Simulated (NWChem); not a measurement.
```csv
,SMILES,formula,geometry optimised at
A,[O]([Mg][I])C,CH3IMgO,PBE0/def2-SVP
B,C=[CH][GeH2][NH2],C2H7GeN,B3LYP/6-31G* (spherical d)
C,[Cl][In]([I])[I],InI2Cl,PBE0/def2-SVP
D,[OH][Al]([NH2])[Br],AlNH3OBr,PBE0/def2-SVP
```

Question: Rank by lowest singlet excitation energy, lowest first, as NWChem gives it at PBE/def2-SVP, TDA; def2 core potentials past Kr. Flexible species stand in one conformer each, which need not be the lowest.

Answer: C (3.17 eV), A (3.67 eV), B (4.52 eV), D (5.03 eV)
